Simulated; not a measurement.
Question: Species: Cm LXX. Configuration: [Ne] 3s1.5 3p6 3d9.5 (fractional occupations, a model configuration). Method: Dirac Kohn-Sham, LDA (Slater exchange, Perdew-Wang correlation), spin-unpolarised, spherical densities, finite nucleus; open shells fill j = l - 1/2 first; Fermi nuclear charge, rms radius 5.8153 fm; computed with a radial shooting solver on a logarithmic mesh with Libxc functionals. Some entries of the table are withheld. Estimate them.

orbital,occ.,eigenvalue (eV),<r^2> (bohr^2),<1/r> (bohr^-1)
1s1/2,2,-133110.2,(1),132.3
2s1/2,2,-29055.65,0.003371,33.90
2p1/2,2,-28292.33,0.002293,33.92
2p3/2,4,-23521.23,0.003435,24.03
3s1/2,1.5,-10624.88,0.02093,12.61
3p1/2,2,-10287.23,0.01857,(2)
3p3/2,4,-9110.151,0.02388,(3)
3d3/2,4,-8598.665,0.01758,9.766
3d5/2,5.5,-8359.308,0.01895,9.260
4s1/2,0,-5372.477,0.07821,6.223
4p1/2,0,-5224.557,0.07512,6.157
4p3/2,0,-4793.382,0.08966,5.205
4d3/2,0,-4579.452,0.08069,5.098
4d5/2,0,-4489.294,0.08447,4.910
4f5/2,0,-4268.584,0.06512,4.718
4f7/2,0,-4237.670,0.06659,4.647

Answer: 
(1) 1s1/2 <r^2> (bohr^2): 0.0002320
(2) 3p1/2 <1/r> (bohr^-1): 12.53
(3) 3p3/2 <1/r> (bohr^-1): 9.897

The calculation behind this needed 0.11 s (wall time) on one thread (processor not recorded).
